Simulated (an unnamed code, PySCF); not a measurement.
This PySCF input computes a CAM-B3LYP/def2-TZVPD energy:

```python
from pyscf import gto, scf, dft

mol = gto.M(
    atom='''
    F     0.02722020   -1.74167924    0.81447315
    H    -0.27119513   -0.90320344    0.48307329
    C     0.58424244    1.23050143   -0.57894731
    O    -0.61895812    0.56120062   -0.17895063
    H     1.09338188    0.69139374   -1.38099268
    H     1.22890241    1.25398798    0.29629386
    H     0.37196408    2.25360901   -0.89522092
    H    -1.22182479    0.50671241   -0.92812297
    ''',
    basis='def2-tzvpd',
    charge=0,
    spin=0,
    verbose=4,
)

mf = dft.RKS(mol, xc='camb3lyp').density_fit(auxbasis='def2-universal-jkfit')
mf.grids.level = 3
mf.conv_tol = 1e-9
mf.max_cycle = 100
mf.max_memory = 1500
mf.kernel()
if not mf.converged:
    mf = mf.newton()
    mf.kernel(mf.make_rdm1())
mf.analyze()
```

Q: Write an input for the same energy in the unnamed code and say what it gives.

A: 
Unnamed-code input:
```yaml
crystal:
  periodic: [false, false, false]
  atoms:
    - {symbol: F, position_ang: [0.02722020, -1.74167924, 0.81447315]}
    - {symbol: H, position_ang: [-0.27119513, -0.90320344, 0.48307329]}
    - {symbol: C, position_ang: [0.58424244, 1.23050143, -0.57894731]}
    - {symbol: O, position_ang: [-0.61895812, 0.56120062, -0.17895063]}
    - {symbol: H, position_ang: [1.09338188, 0.69139374, -1.38099268]}
    - {symbol: H, position_ang: [1.22890241, 1.25398798, 0.29629386]}
    - {symbol: H, position_ang: [0.37196408, 2.25360901, -0.89522092]}
    - {symbol: H, position_ang: [-1.22182479, 0.50671241, -0.92812297]}
basis:
  gaussian:
    orbitals: def2-TZVPD
hamiltonian:
  xc: {name: CAM-B3LYP}
output: {forces: true}
```
It gives -216.20963 Eh, and PySCF -216.20971 Eh, a difference of 0.08 mEh, from the treatment of integrals and grids.
